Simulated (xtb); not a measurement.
C₃H₁₁AlO, triplet, at a GFN2-xTB geometry (such geometries of metal compounds can be far from the true shape) (a higher spin typed on purpose: for a closed-shell molecule this is an excited state); GFN0-xTB (xtb).

Here is a job for xtb.
```
$ xtb mol.xyz --gfn 0 --uhf 2 --acc 30 --json

# file mol.xyz
16

Al     0.05814872    -0.68859355    -0.14483192
C      1.27096724     0.87804515    -1.06486518
H      2.33077306     0.74748280    -0.89608547
H      0.94765779     1.85868433    -0.73040790
H      1.03254394     0.73804567    -2.11170529
C      1.49979497    -0.21781381     1.47134474
H      1.71703495     0.80833994     1.76291565
H      2.42058536    -0.72152990     1.19138237
H      1.04116652    -0.75212693     2.30360716
C     -1.49003158    -0.30049849    -1.49662563
H     -1.75923201     0.74068993    -1.72039361
H     -2.41121023    -0.80993780    -1.18749397
H     -1.20168616    -0.75521844    -2.44918483
O     -1.19980081     0.40647946     1.19325913
H     -1.97186072     0.75902959     0.74104843
H     -0.98768307     0.92802433     1.97393601
```

What the program printed (banner, timings and long lists left out):

```
   ID    Z sym.   atoms
    1   13 Al     1
    2    6 C      2, 6, 10
    3    1 H      3-5, 7-9, 11-13, 15, 16
    4    8 O      14

           -------------------------------------------------
          |                Calculation Setup                |
           -------------------------------------------------

           -------------------------------------------------
          |                 G F N 0 - x T B                 |
           -------------------------------------------------

          ...................................................
          :                      SETUP                      :
          :.................................................:
          :  # basis functions                  48          :
          :  # atomic orbitals                  47          :
          :  # shells                           33          :
          :  # electrons                        32          :
          :  electronic temp.          300.0000000     K    :
          :  accuracy                   30.0000000          :
          :  -> integral cutoff          0.2000000E+02      :
          :  -> integral neglect         0.3000000E-06      :
          ...................................................

         :::::::::::::::::::::::::::::::::::::::::::::::::::::
         ::                     SUMMARY                     ::
         :::::::::::::::::::::::::::::::::::::::::::::::::::::
         :: total energy             -16.856861004889 Eh    ::
         :: gradient norm              0.033451616002 Eh/a0 ::
         :: HOMO-LUMO gap              2.860608281429 eV    ::
         ::.................................................::
         :: H0 energy                -16.991142704525 Eh    ::
         :: repulsion energy           0.215098518637 Eh    ::
         :: electrostat energy        -0.076808637276 Eh    ::
         :: -> Gsolv                   0.000000000000 Eh    ::
         ::    -> Gsasa                0.000000000000 Eh    ::
         ::    -> Gshift               0.000000000000 Eh    ::
         :: dispersion energy         -0.004008181724 Eh    ::
         :: short-range corr.         -0.000000000000 Eh    ::
         :: add. restraining           0.000000000000 Eh    ::
         :: total charge              -0.000000000000 e     ::
         :::::::::::::::::::::::::::::::::::::::::::::::::::::

           -------------------------------------------------
          |                Property Printout                |
           -------------------------------------------------

    * Orbital Energies and Occupations

         #    Occupation            Energy/Eh            Energy/eV
      -------------------------------------------------------------
         1        2.0000           -0.7067447             -19.2315
       ...           ...                  ...                  ...
         5        2.0000           -0.5680166             -15.4565
         6        2.0000           -0.5373527             -14.6221
         7        2.0000           -0.5358181             -14.5804
         8        2.0000           -0.5301761             -14.4268
         9        2.0000           -0.5263868             -14.3237
        10        2.0000           -0.5232494             -14.2383
        11        2.0000           -0.5189704             -14.1219
        12        2.0000           -0.5008525             -13.6289
        13        2.0000           -0.4525208             -12.3137
        14        2.0000           -0.4289264             -11.6717
        15        2.0000           -0.4278108             -11.6413
        16        1.0000           -0.3949314             -10.7466
        17        1.0000           -0.3243235              -8.8253 (HOMO)
        18                         -0.2191980              -5.9647 (LUMO)
        19                         -0.1718891              -4.6773
        20                         -0.1640892              -4.4651
        21                         -0.1496845              -4.0731
        22                         -0.1466434              -3.9904
        23                         -0.1379434              -3.7536
        24                         -0.1294045              -3.5213
        25                         -0.1265651              -3.4440
        26                         -0.0824852              -2.2445
        27                         -0.0761021              -2.0708
        28                         -0.0632640              -1.7215
       ...                                ...                  ...
        47                          1.0072137              27.4077
      -------------------------------------------------------------
                  HL-Gap            0.1051254 Eh            2.8606 eV
             Fermi-level            0.0000000 Eh            0.0000 eV

     #   Z          covCN         q      C6AA      α(0)
     1  13 Al       2.955     0.344   138.188    22.893
     2   6 C        3.552    -0.482    36.516     8.907
     3   1 H        0.926     0.139     1.465     1.893
     4   1 H        0.925     0.149     1.399     1.850
     5   1 H        0.925     0.136     1.493     1.911
     6   6 C        3.530    -0.457    35.994     8.888
     7   1 H        0.925     0.141     1.453     1.885
     8   1 H        0.925     0.123     1.593     1.974
     9   1 H        0.925     0.138     1.477     1.901
    10   6 C        3.586    -0.477    35.950     8.778
    11   1 H        0.923     0.134     1.503     1.917
    12   1 H        0.924     0.131     1.526     1.932
    13   1 H        0.924     0.121     1.603     1.980
    14   8 O        2.219    -0.622    25.426     6.825
    15   1 H        0.805     0.242     0.925     1.510
    16   1 H        0.805     0.239     0.937     1.520

 Mol. C6AA /au·bohr⁶  :       2244.395283
 Mol. C8AA /au·bohr⁸  :      76578.904808
 Mol. α(0) /au        :         76.563644

Wiberg/Mayer (AO) data.
largest (>0.10) Wiberg bond orders for each atom

 ---------------------------------------------------------------------------
     #   Z sym  total        # sym  WBO       # sym  WBO       # sym  WBO
 ---------------------------------------------------------------------------
     1  13 Al   2.382 --    10 C    0.679     2 C    0.553     6 C    0.495
                            14 O    0.379
     2   6 C    3.677 --     3 H    0.968     4 H    0.953     5 H    0.944
                             1 Al   0.553     6 C    0.204
     3   1 H    0.979 --     2 C    0.968
     4   1 H    0.982 --     2 C    0.953
     5   1 H    0.981 --     2 C    0.944
     6   6 C    3.700 --     7 H    0.973     8 H    0.958     9 H    0.945
                             1 Al   0.495     2 C    0.204    10 C    0.108
     7   1 H    0.982 --     6 C    0.973
     8   1 H    0.984 --     6 C    0.958
     9   1 H    0.987 --     6 C    0.945
    10   6 C    3.676 --    11 H    0.955    12 H    0.949    13 H    0.942
                             1 Al   0.679     6 C    0.108
    11   1 H    0.983 --    10 C    0.955
    12   1 H    0.983 --    10 C    0.949
    13   1 H    0.986 --    10 C    0.942
    14   8 O    2.396 --    16 H    0.978    15 H    0.972     1 Al   0.379
    15   1 H    0.975 --    14 O    0.972
    16   1 H    0.975 --    14 O    0.978
 ---------------------------------------------------------------------------

Topologies differ in total number of bonds
Writing topology from bond orders to xtbtopo.mol

 dipole moment from electron density (au)
     X       Y       Z
  -0.6164   0.9102   1.2583  total (Debye):    4.247

           -------------------------------------------------
          | TOTAL ENERGY              -16.856861004889 Eh   |
          | GRADIENT NORM               0.033451616002 Eh/α |
          | HOMO-LUMO GAP               2.860608281429 eV   |
           -------------------------------------------------

normal termination of xtb
```
